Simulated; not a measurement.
Removal energies from the uranium ion U7+, [Hg] 6p5, by Delta-SCF beside the eigenvalue of the level emptied. Method: scalar-relativistic Kohn-Sham, LDA (Slater exchange, Perdew-Wang correlation), spin-polarised, spherical densities, finite nucleus; Fermi nuclear charge, rms radius of each element as measured or else 0.836 A^(1/3) + 0.57 fm; computed with a radial shooting solver on a logarithmic mesh with Libxc functionals. Open shells are filled with parallel spins first.

removed from	final configuration	Delta-SCF (eV)	-eigenvalue (eV)
6p	[Hg] 6p4	106.09	99.472
6s	[Xe] 4f14 5d10 6s1 6p5	136.45	128.88
5d	[Xe] 4f14 5d9 6s2 6p5	199.40	188.48
5p	[Kr] 4d10 4f14 5s2 5p5 5d10 6s2 6p5	310.09	298.11

Timing: 5 timed runs behind this took 0.42 to 0.45 s of wall time each (median 0.43 s), on one thread (processor not recorded).
